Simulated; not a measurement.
Reactions of Cl2F2H3NSi2, SMILES `F[Si](F)(Cl)N[SiH2]Cl`.

Calculated with an electronic-structure code (gas phase, PBE0-D4/def2-TZVP geometries, no zero-point term in ΔE). CBS: MP2 limit from def2 TZ/QZ plus the TZ coupled-cluster correction, frozen cores. This one scheme is used for every species. Functionals use def2-TZVPP. B3LYP here is the variant with VWN-RPA as its local correlation; programs differ in this. For Br outer-core shells are correlated without core-valence functions, which leaves a few kJ/mol of doubt a bond. Scalar relativity is left out up to krypton. Each species was taken in one conformer, which may not be the lowest.

```tsv
reaction	CCSD(T)/CBS(def2) (kJ/mol)
`F[Si](F)(Cl)N[SiH2]Cl` + HBr → `Cl[SiH2]Br` + `N[Si](F)(F)Cl`	-27
`F[Si](F)(Cl)N[SiH2]Cl` + `F[SiH](F)F` → `F[Si](F)(F)[SiH2]Cl` + `N[Si](F)(F)Cl`	?
`F[Si](F)(Cl)N[SiH2]Cl` + `BNC` → `BN(C)[SiH2]Cl` + `N[Si](F)(F)Cl`	17
`F[Si](F)(Cl)N[SiH2]Cl` + `CC=N` → `C/C=N\[SiH2]Cl` + `N[Si](F)(F)Cl`	20
```

Question: Fill in the missing values. (Best estimate.)

Answer: the program gave: `F[Si](F)(Cl)N[SiH2]Cl` + `F[SiH](F)F` → `F[Si](F)(F)[SiH2]Cl` + `N[Si](F)(F)Cl`: +87.6 kJ/mol.

Largest T1 diagnostic: 0.012, for `BNC`.

Wall-clock times of runs on species here: PBE0-D4/def2-TZVP vibrational analysis (8 runs), 3.5 s to 3.3 min each. They ran on 2 to 4 threads of various AMD EPYC, Arm Neoverse and Intel Xeon processors (where recorded), plus one NVIDIA H100 GPU for one of the runs. Some shared hosts and GPUs; development build.
